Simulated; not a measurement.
`F[Si]1(F)C=C1` + `C1[SiH2][Se]1` → `F[SiH]1C=C1` + `F[SiH]1C[Se]1` at 400 K and 1 bar (redistribution).

Calculated with an electronic-structure code (gas phase, PBE0-D4/def2-TZVP geometries, no zero-point term in ΔE). CBS: MP2 limit from def2 TZ/QZ plus the TZ coupled-cluster correction, frozen cores. For Se outer-core shells are correlated without core-valence functions, which leaves a few kJ/mol of doubt a bond. Scalar relativity is left out up to krypton.

| species | CCSD(T)/CBS energy (Eh) | H − E (kJ/mol) | S (J/(mol·K)) |
| --- | --- | --- | --- |
| `F[Si]1(F)C=C1` | -566.03606 | 122.8 | 322.5 |
| `C1[SiH2][Se]1` | -2730.23745 | 137.2 | 312.6 |
| `F[SiH]1C=C1` | -466.77275 | 132.9 | 306.9 |
| `F[SiH]1C[Se]1` | -2829.49933 | 127.2 | 336.1 |

H − E and S are ideal-gas, rigid-rotor, harmonic terms from PBE0-D4/def2-TZVP, for one conformer and one mirror image of each species. 1 Eh = 2625.50 kJ/mol, R = 8.31446 J/(mol·K).

By hand: ΔE, ΔH, ΔS and ΔG.

ΔE = (-466.77275) + (-2829.49933) − (-566.03606) − (-2730.23745) = 0.00143 Eh = 3.8 kJ/mol. Δ(H − E) = 132.9 + 127.2 − 122.8 − 137.2 = 0.1, so ΔH = 3.9 kJ/mol. ΔS = 306.9 + 336.1 − 322.5 − 312.6 = 7.9 J/(mol·K). ΔG = 3.9 − 400 × (7.9)/1000 = 0.7 kJ/mol.

By hand: the equilibrium constant, and the temperature at which ΔG would vanish if ΔH and ΔS stayed fixed.

log₁₀ K = −ΔG/(RT ln 10) = -0.1. ΔG = 0 at ΔH/ΔS = 494 K, though so small a ΔH makes that figure unsure.

TΔS isn't small against ΔH here. The sign of ΔG lies within the doubt. A doubt of 5 kJ/mol in ΔE shifts log₁₀ K by 0.7 here. Other conformers and mirror images would add mixing entropy, several J/(mol·K) or more a flexible species. These are equilibria of isolated gas molecules and say nothing of rates. Largest T1 diagnostic: 0.012 (customary marks: 0.02 for closed shells, 0.045 for open ones).

Wall times of runs on species here (7 atoms): PBE0-D4/def2-TZVP relaxation (4 runs), 10 s to 1.7 min each; PBE0-D4/def2-TZVP vibrational analysis (4 runs), 44 s to 6.1 min each. They ran on 2 threads of various AMD EPYC, Arm Neoverse and Intel Xeon processors. The hosts were shared with other jobs. The program was a development build.
